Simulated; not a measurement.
Starting geometry of a relaxation: Ge2H3O, drawn as [O]=[GeH][GeH2].

```xyz
6

Ge    -1.0436    -0.1845    -0.1030
O     -2.0879     1.2925    -0.5334
Ge     1.1398     0.0167    -0.0210
H     -1.9817    -1.2294     0.5532
H      1.8800     0.7047     1.1579
H      2.0934    -0.6000    -1.0537
```
Charge 0, spin multiplicity 2.

### Question
What does the optimisation end at, by B3LYP (VWN5)-D3(BJ)/def2-TZVP, unrestricted as run?

### Answer
After 15 energy evaluations the energy has fallen by 140.0 kJ/mol and the intended bonds are there. The end point (C1): minimum.

Final geometry:
```xyz
6

Ge    -1.1727    -0.0242    -0.0345
O     -2.0940     1.2835     0.3806
Ge     1.2234     0.0956    -0.2869
H     -1.8118    -1.3604    -0.5002
H      1.8946     1.2459     0.4867
H      1.9604    -1.2405    -0.0457
```

Another start of this set ends 133.9 kJ/mol lower at this level (bonds 1 Ge–Ge, 2 Ge–H, 1 Ge–O, 1 H–O; C1). At the end point <S²> = 0.76. Bonds are judged by distance (1.2 times the sum of covalent radii, 1.32 for bridging hydrogen, 1.5 where pieces are held stiffly; atoms across a flat four-ring of two O, N, S or halogen bridges, and doubly bridged s-block atoms, are not joined).
